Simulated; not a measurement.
Reaction (cleavage of the Si–Si bond): `CO[Si](N)([SiH3])Cl` + H–F → `CO[Si](N)(F)Cl` + SiH₄

Gas-phase electronic energies from the program, PBE0-D4/def2-TZVP geometries. CBS: MP2 limit from def2 TZ/QZ plus the TZ coupled-cluster correction, frozen cores. This one scheme is used for every species. Functionals use def2-TZVPP. Each species was taken in one conformer, which may not be the lowest.

`CO[Si](N)([SiH3])Cl`:

Cartesian coordinates in Å:
```
C 1.691 1.342 -0.960
O 1.162 0.371 -0.078
Si -0.427 0.105 0.169
N -1.252 -0.176 -1.297
Si -0.506 -1.584 1.776
Cl -1.346 1.804 0.918
H 2.746 1.115 -1.119
H 1.605 2.342 -0.526
H 1.172 1.329 -1.923
H -2.148 0.243 -1.476
H -1.095 -1.006 -1.845
H -1.921 -1.816 2.172
H 0.285 -1.219 2.980
H 0.035 -2.849 1.207
```

H–F:

Cartesian coordinates in Å:
```
F -0.295 -0.299 -0.188
H 0.295 0.299 0.188
```

`CO[Si](N)(F)Cl`:

Cartesian coordinates in Å:
```
C 1.541 -1.052 -0.467
O 0.182 -0.662 -0.472
Si -0.421 0.632 0.283
N -2.092 0.525 0.253
F 0.223 0.674 1.739
Cl 0.147 2.397 -0.569
H 1.608 -2.035 -0.934
H 2.149 -0.347 -1.041
H 1.933 -1.114 0.552
H -2.579 -0.347 0.365
H -2.690 1.331 0.290
```

SiH₄:

Cartesian coordinates in Å:
```
Si 0.000 0.000 0.000
H -0.294 0.783 -1.227
H 1.408 0.233 0.410
H -0.203 -1.445 -0.274
H -0.911 0.429 1.091
```

```csv
level,ΔE (kcal/mol)
r2SCAN-D4,-38.9
ωB97X-V,-38.9
ωB97M-V,-40.0
CCSD/CBS(def2),-39.1
```

Q: What does CCSD(T)/CBS give? (Best estimate.)

A: The calculation gave: -37.8 kcal/mol. The listed levels differ from it by -1.1, -1.1, -2.2, -1.3 kcal/mol.

Largest T1 diagnostic among the species: 0.011.

The D4 term adds +2.5 kcal/mol with B3LYP and +1.5 kcal/mol with PBE0; it sums over pairs of atoms, weighted by their polarisabilities, and B3LYP, whose exchange is more repulsive, gets the larger term. In def2-TZVPP, CCSD(T) changes the Hartree–Fock value by +8.7 kcal/mol (the triples alone add +1.3 kcal/mol) and MP2 changes it by +8.3 kcal/mol.

B3LYP here is the variant with VWN-RPA as its local correlation; programs differ in this.

CCSD(T)/CBS has its own doubt, a few kJ/mol and more with outer-core shells, so smaller differences from it don't rank the levels.

Wall times of runs on species here (2 to 14 atoms): PBE0-D4/def2-TZVPP single point (4 runs), 0.15 to 3.4 s each on 2 to 4 threads, plus one NVIDIA H100 GPU for one of the runs; B97M-V/def2-TZVPP single point (3 runs), 0.45 to 10 s each on 2 to 4 threads; CCSD(T)/def2-TZVPP single point (4 runs), 0.25 s to 4.6 min each on 2 to 4 threads, plus one NVIDIA H100 GPU for one of the runs; PBE0-D4/def2-TZVP relaxation (4 runs), 0.76 to 45 s each on 2 to 4 threads, plus one NVIDIA H100 GPU for one of the runs. They ran on AMD EPYC 7R13 or Arm Neoverse V2 (where recorded). Some hosts and some GPUs were shared, and the program was a development build.
